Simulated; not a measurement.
The gradient vanishes at this geometry of [F3Ge]+ (point group Cs).

```xyz
4

F     -0.6437    -1.2881     0.2392
Ge    -0.0709     0.2288    -0.6584
F      1.3094    -0.5827     0.2747
F     -0.5949     1.6420     0.1445
```
Charge +1, spin multiplicity 3.

### Question
Minimum or saddle, according to PBE/def2-TZVP, unrestricted?

### Answer
Minimum. Harmonic wavenumbers (cm⁻¹): 128, 179, 281, 394, 569, 720. At this level the state lies 3.42 eV above the end found at multiplicity 1. At this point <S²> = 2.00.
